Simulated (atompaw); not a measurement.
## Plane-wave convergence, PAW (atompaw) potential for molybdenum (Mo)

- Element: Mo (Z = 42)
- Generator: atompaw 4.2.0.5
- Type: PAW
- Functional: LDA (PW92)
- Relativity: scalar-relativistic
- Frozen core: [Kr]
- Valence charge: 6
- Reference configuration: 4d3 5s0 5p0 (charge +3)
- Partial waves: 5s (bound, empty): rc 3.00 bohr; 5s channel at -0.3 Ry: rc 2.55 bohr; 5p (bound, empty): rc 3.00 bohr; 5p channel at 3.5 Ry: rc 3.00 bohr; 4d (bound): rc 3.00 bohr; 4d channel at 1.2 Ry: rc 3.00 bohr
- Local potential: bessel scheme, radius 2.75 bohr
- Core correction: smooth core density matched at 2.40 bohr
- Augmentation charge: gaussian compensation charge, radius 2.85 bohr; PAW radius 3.00 bohr; waves and projectors: custom rrkj vanderbiltortho

The pseudo-atom Hamiltonian at the reference potential is diagonalised in spherical Bessel functions j_l(qr) that vanish at 20 bohr, with q² up to the cutoff. All-electron valence levels (Ry): 5s -1.9791, 5p -1.5234, 4d -2.4337.

Q: How do the lowest levels (Ry) of each channel move with the cutoff, and are there ghosts?

A:

| cutoff (Ry) | s #1 | p #1 | p #2 | d #1 | f #1 | f #2 | Σ f·Δε (mRy) |
| --- | --- | --- | --- | --- | --- | --- | --- |
| 8 | -1.9790 | -1.5233 | -0.7220 | -2.4084 | -0.6604 | -0.3970 | 75.9 |
| 10 | -1.9790 | -1.5234 | -0.7220 | -2.4311 | -0.6606 | -0.3971 | 8.0 |
| 12 | -1.9790 | -1.5234 | -0.7220 | -2.4334 | -0.6606 | -0.3971 | 1.0 |
| 15 | -1.9791 | -1.5234 | -0.7220 | -2.4334 | -0.6606 | -0.3971 | 0.9 |
| 18 | -1.9791 | -1.5235 | -0.7220 | -2.4337 | -0.6606 | -0.3971 | 0.2 |
| 21 | -1.9791 | -1.5235 | -0.7220 | -2.4337 | -0.6606 | -0.3971 | 0.1 |
| 400 | -1.9791 | -1.5235 | -0.7220 | -2.4337 | -0.6606 | -0.3971 | 0.0 |

Result: no extra level below or beside the all-electron valence levels (s, p, d, f tested); 10 mRy is reached at 10 Ry and 1 mRy at 15 Ry.

The atompaw run behind this took 1.1 s on one thread (processor not recorded).
